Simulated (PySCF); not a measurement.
Computed magnetic data of one metal complex (SC-NEVPT2 in the d shell, PySCF, with spin-orbit coupling):

```tsv
T / K	χT / cm³ K mol⁻¹	μeff / μB
2	0.332	1.63
5	0.336	1.64
10	0.343	1.66
20	0.356	1.69
30	0.369	1.72
50	0.396	1.78
75	0.430	1.85
100	0.463	1.92
150	0.530	2.06
200	0.596	2.18
250	0.659	2.29
300	0.716	2.39
```

Powder magnetisation at 2 K: 0.15 μB at 0.5 T, 0.29 μB at 1 T, 0.53 μB at 2 T, 0.70 μB at 3 T, 0.87 μB at 5 T, 0.93 μB at 7 T.

Problem. Which of these complexes, all computed at model or optimised geometries, gave the data?
A. [Cu(NH3)4]2+ (d9, tetrahedral)
B. [V(CN)6]2- (d1, octahedral)
C. [CrO4]3- (d1, tetrahedral)
D. [Ru(NCS)6]3- (d5, octahedral)

Solution. A. [Cu(NH3)4]2+ (d9, tetrahedral) has NEVPT2: 2S+1 = 2, 2.39 μB at 300 K, 1.66 μB at 10 K, 0.93 μB at 7 T. The others: [Ru(NCS)6]3- (d5, octahedral) has NEVPT2: 2S+1 = 2, 2.18 μB at 300 K, 1.81 μB at 10 K, 1.02 μB at 7 T; [CrO4]3- (d1, tetrahedral) has NEVPT2: 2S+1 = 2, 1.72 μB at 300 K, 1.70 μB at 10 K, 0.96 μB at 7 T; [V(CN)6]2- (d1, octahedral) has NEVPT2: 2S+1 = 2, 1.80 μB at 300 K, 0.39 μB at 10 K, 0.03 μB at 7 T.

The d shell alone is too small an active space for [Ru(NCS)6]3- (an active orbital has only 0.62 squared overlap with the free ion's shell): its levels, fitted parameters, g values and moments show what this model gives and aren't sound predictions.

The d shell alone is too small an active space for [CrO4]3- (an active orbital has only 0.65 squared overlap with the free ion's shell): its levels, fitted parameters, g values and moments show what this model gives and aren't sound predictions.

The d shell alone is too small an active space for [V(CN)6]2- (an active orbital has only 0.61 squared overlap with the free ion's shell): its levels, fitted parameters, g values and moments show what this model gives and aren't sound predictions.

On [Cu(NH3)4]2+: The ground state is orbitally degenerate in this regular structure, which would distort (Jahn–Teller), so its moment is that of the undistorted model.

Time and hardware: 4 timed runs behind this (inputs of 5 to 19 atoms) needed 4.2 s to 3.6 min of wall time each, on one thread of various Arm Neoverse processors. The hosts were shared, so the times are rough.
